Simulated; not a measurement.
Results of a calculation; reference values are marked as such.
Coulomb parameter of the 6d shell of neutral roentgenium in the model configuration [Rn] 5f14 6d8 7s1 7p2, as a second difference U = [E(n + 0.5) + E(n - 0.5) - 2 E(n)] / (0.5)^2 with all orbitals relaxed. "Bare": the charge of the atom changes with n. "Screened": the 7p shell takes up the change at fixed total charge, which measures U(6d,6d) + U(7p,7p) - 2 U(6d,7p). Level of theory: Dirac Kohn-Sham, PBE, spin-unpolarised, spherical densities, point nucleus; open shells are shared between the two j in proportion to 2j + 1 (a radial shooting solver on a logarithmic mesh with Libxc functionals). Estimate both.

Answer. U(bare) = 8.697 eV, U(screened by 7p) = 1.831 eV, against the Slater integral F0(6d,6d) = 13.742 eV with frozen orbitals. The step up makes a negative ion, whose loosely bound charge lowers the bare value.

Timing: 5 timed runs behind this needed 0.24 to 0.29 s of wall time each (median 0.25 s), on one thread (processor not recorded).
